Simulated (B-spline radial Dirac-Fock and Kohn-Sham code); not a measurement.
# Atomic livermorium: differential elastic cross section for electrons at 879 eV

Method: relativistic (Dirac) partial waves in the static field of the Dirac-Fock atom with Furness-McCarthy exchange, without polarisation or absorption potentials. Computed with a B-spline atomic structure program.

The run's input, task.json:

```json
{"items": [{
  "Z": 116,
  "q": 0,
  "cfg": [[1, 0, 2], [2, 0, 2], [2, 1, 6], [3, 0, 2], [3, 1, 6], [3, 2, 10], [4, 0, 2], [4, 1, 6], [4, 2, 10], [4, 3, 14], [5, 0, 2], [5, 1, 6], [5, 2, 10], [5, 3, 14], [6, 0, 2], [6, 1, 6], [6, 2, 10], [7, 0, 2], [7, 1, 4]],
  "A": 293,
  "rrms": 6.1226,
  "do": "elastic",
  "energies": [[879.0, 0]],
  "theta": [5, 10, 15, 20, 25, 30, 35, 40, 45, 50, 55, 60, 65, 70, 75, 80, 85, 90, 95, 100, 105, 110, 115, 120, 125, 130, 135, 140, 145, 150, 155, 160, 165, 170, 175]
}]}
```

Launch: `python xray2_run.py task.json out`

| θ (°) | dσ/dΩ (a₀²/sr) | Sherman function |
| --- | --- | --- |
| 5 | 108 | -0.002 |
| 10 | 24.3 | -0.005 |
| 15 | 6.62 | 0.001 |
| 20 | 3.13 | 0.036 |
| 25 | 2.18 | 0.061 |
| 30 | 1.52 | 0.056 |
| 35 | 0.870 | 0.009 |
| 40 | 0.386 | -0.135 |
| 45 | 0.190 | -0.360 |
| 50 | 0.258 | -0.146 |
| 55 | 0.439 | 0.048 |
| 60 | 0.556 | 0.143 |
| 65 | 0.510 | 0.221 |
| 70 | 0.328 | 0.330 |
| 75 | 0.122 | 0.569 |
| 80 | 0.0150 | 0.798 |
| 85 | 0.0609 | -0.734 |
| 90 | 0.218 | -0.387 |
| 95 | 0.379 | -0.261 |
| 100 | 0.444 | -0.205 |
| 105 | 0.375 | -0.183 |
| 110 | 0.216 | -0.195 |
| 115 | 0.0643 | -0.305 |
| 120 | 0.00643 | -0.845 |
| 125 | 0.0656 | 0.017 |
| 130 | 0.190 | 0.014 |
| 135 | 0.288 | 0.009 |
| 140 | 0.287 | 0.008 |
| 145 | 0.183 | 0.012 |
| 150 | 0.0502 | 0.031 |
| 155 | 0.00314 | -0.090 |
| 160 | 0.129 | -0.022 |
| 165 | 0.433 | -0.011 |
| 170 | 0.823 | -0.006 |
| 175 | 1.15 | -0.003 |

The total elastic cross section is 14.1 a₀², the first transport cross section 3.12 a₀² and the second, weighted with (3/2) sin²θ, 3.80 a₀². The mean deflection is ⟨1 − cos θ⟩ = 0.222, and 11 % of the collisions scatter beyond 90°.

On this grid of angles the cross section has minima near 45°, 80°, 120°, 155°, from interference among the few low partial waves with large phase shifts.

Phase shifts modulo π (rad) for κ = −1 to −5: 1.472, -1.222, -0.387, 0.356, 1.121.
